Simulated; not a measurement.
# Nudged elastic band run: F3H5OSi2

The input (input.yaml):

```yaml
crystal:
  periodic: [false, false, false]
  atoms:
    - { symbol: Si, position_ang: [-0.257564, 0.532166, 0.006174] }
    - { symbol: O, position_ang: [-0.851476, 0.670047, 1.50976] }
    - { symbol: Si, position_ang: [-1.416735, -0.15382, 2.873988] }
    - { symbol: H, position_ang: [-2.524895, -1.084777, 2.474668] }
    - { symbol: H, position_ang: [-0.29146, -0.932597, 3.489244] }
    - { symbol: H, position_ang: [-1.921206, 0.882184, 3.829978] }
    - { symbol: F, position_ang: [1.106176, 1.371869, -0.145617] }
    - { symbol: F, position_ang: [-1.306742, 1.086018, -1.081318] }
    - { symbol: F, position_ang: [0.061341, -1.009885, -0.360546] }
    - { symbol: H, position_ang: [1.163477, -2.692193, 1.072516] }
    - { symbol: H, position_ang: [1.476183, -3.137715, 1.615055] }
basis:
  gaussian: { orbitals: def2-SVP }
hamiltonian:
  xc: pbe
neb:
  order_check: false
  images: 5
  f_tol: 0.03
  max_iterations: 60
  initial_path: linear
  final_atoms:
    - { symbol: Si, position_ang: [0.1104753, -0.4170956, -0.40474576] }
    - { symbol: O, position_ang: [0.05728731, -0.85989681, 2.126076] }
    - { symbol: Si, position_ang: [-1.28109469, -0.44516819, 3.09802997] }
    - { symbol: H, position_ang: [-2.43460512, -1.20326013, 2.52243671] }
    - { symbol: H, position_ang: [-1.02945771, -0.87974196, 4.51701712] }
    - { symbol: H, position_ang: [-1.54673051, 1.03384685, 3.0885142] }
    - { symbol: F, position_ang: [1.42515222, 0.32247202, 0.21512194] }
    - { symbol: F, position_ang: [-1.24738403, 0.35208863, 0.05707611] }
    - { symbol: F, position_ang: [0.2118364, -0.10144087, -1.99577917] }
    - { symbol: H, position_ang: [0.08605707, -1.88578785, -0.26883177] }
    - { symbol: H, position_ang: [0.88556276, -0.3847191, 2.32898664] }
```

Command:

```bash
$ dft run input.yaml --threads 4 --pin off --max-ram 5120MiB --backend cpu --events-out ev --progress --plain --runs-dir out
```

Output, in part (warnings, iteration lines, the closing report on the highest movable image, with atoms numbered from 0):

```
NEB end point (image 0): max|allowed force component| = 1.163e-2 eV/Å (the criterion of neb.relax_end_points is 1.000e-2)
NEB end point (image 6): max|allowed force component| = 2.625e-2 eV/Å (the criterion of neb.relax_end_points is 1.000e-2)
NEB iter   1: max|band force component| = 5.364e1 eV/Å  barrier→ = 16.4203 eV  barrier← = 15.7385 eV  Δτ_max = 0.2000 Å  (200 SCF iters)
NEB iter   2: max|band force component| = 1.776e1 eV/Å  barrier→ = 6.3344 eV  barrier← = 5.6526 eV  Δτ_max = 0.2000 Å  (177 SCF iters)
NEB iter   3: max|band force component| = 8.356e0 eV/Å  barrier→ = 3.5926 eV  barrier← = 2.9108 eV  Δτ_max = 0.2000 Å  (163 SCF iters)
NEB iter   4: max|band force component| = 8.016e0 eV/Å  barrier→ = 2.3966 eV  barrier← = 1.7148 eV  Δτ_max = 0.2000 Å  (151 SCF iters)
NEB iter   5: max|band force component| = 3.254e0 eV/Å  barrier→ = 1.4586 eV  barrier← = 0.7768 eV  Δτ_max = 0.2000 Å  (144 SCF iters)
NEB iter   6: max|band force component| = 1.083e0 eV/Å  barrier→ = 1.2796 eV  barrier← = 0.5977 eV  Δτ_max = 0.1814 Å  (142 SCF iters)
NEB iter   7: max|band force component| = 1.061e0 eV/Å  barrier→ = 1.1854 eV  barrier← = 0.5035 eV  Δτ_max = 0.2000 Å  (141 SCF iters)
NEB iter   8: max|band force component| = 1.034e0 eV/Å  barrier→ = 1.1277 eV  barrier← = 0.4459 eV  Δτ_max = 0.2000 Å  (139 SCF iters)
NEB iter   9: max|band force component| = 5.009e-1 eV/Å  barrier→ = 1.2301 eV  barrier← = 0.5483 eV  Δτ_max = 0.2000 Å  (144 SCF iters)
NEB iter  10: max|band force component| = 6.218e-1 eV/Å  barrier→ = 1.1247 eV  barrier← = 0.4428 eV  Δτ_max = 0.1019 Å  (141 SCF iters)
NEB iter  11: max|band force component| = 5.235e-1 eV/Å  barrier→ = 1.0577 eV  barrier← = 0.3759 eV  CI = image 4  Δτ_max = 0.0999 Å  (140 SCF iters)
NEB iter  12: max|band force component| = 6.684e-1 eV/Å  barrier→ = 1.0816 eV  barrier← = 0.3997 eV  CI = image 4  Δτ_max = 0.1977 Å  (137 SCF iters)
NEB iter  13: max|band force component| = 1.281e0 eV/Å  barrier→ = 1.2670 eV  barrier← = 0.5852 eV  CI = image 4  Δτ_max = 0.1979 Å  (143 SCF iters)
NEB iter  14: max|band force component| = 1.395e0 eV/Å  barrier→ = 1.5724 eV  barrier← = 0.8905 eV  CI = image 4  Δτ_max = 0.1960 Å  (151 SCF iters)
NEB iter  15: max|band force component| = 1.545e0 eV/Å  barrier→ = 1.8510 eV  barrier← = 1.1691 eV  CI = image 4  Δτ_max = 0.2000 Å  (138 SCF iters)
NEB iter  16: max|band force component| = 1.067e0 eV/Å  barrier→ = 1.9823 eV  barrier← = 1.3004 eV  CI = image 4  Δτ_max = 0.1076 Å  (146 SCF iters)
NEB iter  17: max|band force component| = 6.768e-1 eV/Å  barrier→ = 1.9259 eV  barrier← = 1.2440 eV  CI = image 4  Δτ_max = 0.1956 Å  (139 SCF iters)
NEB iter  18: max|band force component| = 4.773e-1 eV/Å  barrier→ = 1.9195 eV  barrier← = 1.2376 eV  CI = image 4  Δτ_max = 0.1954 Å  (141 SCF iters)
NEB iter  19: max|band force component| = 2.741e-1 eV/Å  barrier→ = 1.8990 eV  barrier← = 1.2171 eV  CI = image 4  Δτ_max = 0.1201 Å  (142 SCF iters)
NEB iter  20: max|band force component| = 2.225e-1 eV/Å  barrier→ = 1.8940 eV  barrier← = 1.2121 eV  CI = image 4  Δτ_max = 0.1362 Å  (140 SCF iters)
NEB iter  21: max|band force component| = 1.447e-1 eV/Å  barrier→ = 1.8887 eV  barrier← = 1.2068 eV  CI = image 4  Δτ_max = 0.2000 Å  (142 SCF iters)
NEB iter  22: max|band force component| = 7.299e-1 eV/Å  barrier→ = 1.8834 eV  barrier← = 1.2016 eV  CI = image 4  Δτ_max = 0.0998 Å  (143 SCF iters)
NEB iter  23: max|band force component| = 3.122e-1 eV/Å  barrier→ = 1.8762 eV  barrier← = 1.1943 eV  CI = image 4  Δτ_max = 0.1485 Å  (141 SCF iters)
NEB iter  24: max|band force component| = 1.971e-1 eV/Å  barrier→ = 1.8691 eV  barrier← = 1.1872 eV  CI = image 4  Δτ_max = 0.0837 Å  (141 SCF iters)
NEB iter  25: max|band force component| = 3.603e-1 eV/Å  barrier→ = 1.8622 eV  barrier← = 1.1804 eV  CI = image 4  Δτ_max = 0.0418 Å  (141 SCF iters)
NEB iter  26: max|band force component| = 1.436e-1 eV/Å  barrier→ = 1.8562 eV  barrier← = 1.1744 eV  CI = image 4  Δτ_max = 0.0571 Å  (142 SCF iters)
NEB iter  27: max|band force component| = 1.217e-1 eV/Å  barrier→ = 1.8499 eV  barrier← = 1.1681 eV  CI = image 4  Δτ_max = 0.0835 Å  (143 SCF iters)
NEB iter  28: max|band force component| = 1.928e-1 eV/Å  barrier→ = 1.8440 eV  barrier← = 1.1622 eV  CI = image 4  Δτ_max = 0.0418 Å  (139 SCF iters)
NEB iter  29: max|band force component| = 1.711e-1 eV/Å  barrier→ = 1.8408 eV  barrier← = 1.1589 eV  CI = image 4  Δτ_max = 0.0417 Å  (143 SCF iters)
NEB iter  30: max|band force component| = 9.741e-2 eV/Å  barrier→ = 1.8385 eV  barrier← = 1.1567 eV  CI = image 4  Δτ_max = 0.0418 Å  (144 SCF iters)
NEB iter  31: max|band force component| = 5.599e-2 eV/Å  barrier→ = 1.8371 eV  barrier← = 1.1553 eV  CI = image 4  Δτ_max = 0.0418 Å  (146 SCF iters)
NEB iter  32: max|band force component| = 4.299e-2 eV/Å  barrier→ = 1.8362 eV  barrier← = 1.1544 eV  CI = image 4  Δτ_max = 0.0524 Å  (144 SCF iters)
NEB iter  33: max|band force component| = 3.684e-2 eV/Å  barrier→ = 1.8356 eV  barrier← = 1.1537 eV  CI = image 4  Δτ_max = 0.0419 Å  (147 SCF iters)
NEB iter  34: max|band force component| = 3.570e-2 eV/Å  barrier→ = 1.8351 eV  barrier← = 1.1533 eV  CI = image 4  Δτ_max = 0.0439 Å  (148 SCF iters)
NEB iter  35: max|band force component| = 3.331e-2 eV/Å  barrier→ = 1.8349 eV  barrier← = 1.1530 eV  CI = image 4  Δτ_max = 0.0337 Å  (145 SCF iters)
NEB iter  36: max|band force component| = 3.416e-2 eV/Å  barrier→ = 1.8348 eV  barrier← = 1.1529 eV  CI = image 4  Δτ_max = 0.0169 Å  (144 SCF iters)
NEB iter  37: max|band force component| = 3.230e-2 eV/Å  barrier→ = 1.8345 eV  barrier← = 1.1527 eV  CI = image 4  Δτ_max = 0.0169 Å  (149 SCF iters)
NEB iter  38: max|band force component| = 2.446e-2 eV/Å  barrier→ = 1.8345 eV  barrier← = 1.1527 eV  CI = image 4  Δτ_max = 0.0000 Å  (265 SCF iters)
Total energy: -26007.43995484 eV, -955.7557898645 hartree
Atom 0 at     0.046297    -0.164537     0.042368 Å, force     0.000438    -0.009584    -0.000592 eV/Å
Atom 1 at    -0.136228    -0.729427     1.759598 Å, force     0.016001    -0.014387    -0.001975 eV/Å
Atom 2 at    -1.319958    -0.474975     3.012136 Å, force     0.000939    -0.002548    -0.000713 eV/Å
Atom 3 at    -2.643691    -0.962766     2.518287 Å, force    -0.000811     0.003330    -0.001256 eV/Å
Atom 4 at    -0.831724    -1.296607     4.164361 Å, force     0.001893     0.002163     0.001281 eV/Å
Atom 5 at    -1.344011     0.980939     3.348033 Å, force     0.000466    -0.000288     0.000764 eV/Å
Atom 6 at     1.095733     1.024154    -0.317799 Å, force    -0.000558    -0.003951    -0.000711 eV/Å
Atom 7 at    -1.320317     0.748736     0.200616 Å, force     0.000303    -0.001372     0.001317 eV/Å
Atom 8 at    -0.440282    -1.119571    -1.180861 Å, force     0.004036     0.005485    -0.002189 eV/Å
Atom 9 at     1.324821    -1.211310     0.357005 Å, force    -0.003444     0.006650     0.003697 eV/Å
Atom 10 at     0.806459    -1.263339     1.380158 Å, force    -0.019261     0.014501     0.000378 eV/Å
Dipole moment:    -0.068494    -0.298524     0.812543 e Å
```

The run converged. Neighbouring images differ by up to 1.7 eV, so the band resolves the path poorly. Another band between the same ends (5 images) ends at a top of the same energy, where a vibrational analysis finds 1 clearly imaginary mode. The orbitals stay closed-shell, which can raise the energy where a bond breaks towards radicals; this wasn't checked here.

Final band (atoms are numbered from 1 in the order of the input):

```
image  path coordinate (Å)  energy (eV)  Si1–O2 (Å)  H10–H11 (Å)  Si1–H10 (Å)
    0                 0.00         0.00        1.62         0.77         3.68
    1                 1.42         0.00        1.62         0.77         3.41
    2                 2.84         0.01        1.62         0.77         3.27
    3                 4.26         0.10        1.63         0.77         2.85
    4                 5.68         1.83        1.82         1.15         1.68
    5                 7.33         0.91        2.26         2.16         1.49
    6                 8.98         0.68        2.57         3.11         1.48
```

Run time: 3.1 min on 4 threads of Arm Neoverse V2 (shared host), peak memory 0.17 GiB.
